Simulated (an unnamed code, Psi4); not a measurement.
Input for the unnamed code:
Unnamed-code input:
```yaml
crystal:
  periodic: [false, false, false]
  atoms:
    - {symbol: C, position_ang: [2.46842346, 0.30477657, 0.59119244]}
    - {symbol: C, position_ang: [1.60192143, 0.33709671, -0.66871802]}
    - {symbol: O, position_ang: [0.34021329, 0.81336480, -0.42774031]}
    - {symbol: Si, position_ang: [-0.75926394, -0.26152185, 0.29288622]}
    - {symbol: C, position_ang: [-2.40721014, 0.60949017, -0.10839282]}
    - {symbol: O, position_ang: [-0.60552491, -1.73516665, -0.12118654]}
    - {symbol: H, position_ang: [2.01365806, -0.38414541, 1.29593960]}
    - {symbol: H, position_ang: [3.48071133, -0.02387669, 0.35682533]}
    - {symbol: H, position_ang: [2.50533093, 1.29449392, 1.04310792]}
    - {symbol: H, position_ang: [1.55114720, -0.68440977, -1.07387705]}
    - {symbol: H, position_ang: [2.08005575, 0.98685192, -1.42442120]}
    - {symbol: H, position_ang: [-0.57932770, 0.03223762, 1.75778108]}
    - {symbol: H, position_ang: [-3.19146877, 0.13585944, 0.47872011]}
    - {symbol: H, position_ang: [-2.67694303, 0.50066257, -1.15560617]}
    - {symbol: H, position_ang: [-2.40978391, 1.66986662, 0.12804844]}
basis:
  gaussian:
    orbitals: STO-3G
hamiltonian:
  xc: blyp
total_charge: -1
accuracy: high
```

Question: Convert this to an input for Psi4.

Answer: One answer among several that fit: 
```
memory 2 GB

molecule mol {
-1 1
C     2.468423    0.304777    0.591192
C     1.601921    0.337097   -0.668718
O     0.340213    0.813365   -0.427740
Si   -0.759264   -0.261522    0.292886
C    -2.407210    0.609490   -0.108393
O    -0.605525   -1.735167   -0.121187
H     2.013658   -0.384145    1.295940
H     3.480711   -0.023877    0.356825
H     2.505331    1.294494    1.043108
H     1.551147   -0.684410   -1.073877
H     2.080056    0.986852   -1.424421
H    -0.579328    0.032238    1.757781
H    -3.191469    0.135859    0.478720
H    -2.676943    0.500663   -1.155606
H    -2.409784    1.669867    0.128048
}

set {
  basis sto-3g
  reference rks
  scf_type pk
  puream true
  d_convergence 1e-8
  dft_radial_points 99
  dft_spherical_points 590
}

energy('blyp')
print_variables()
```

Both were run: the unnamed code gave -552.486921 Eh and Psi4 -552.486923 Eh, 0.001 mEh apart.
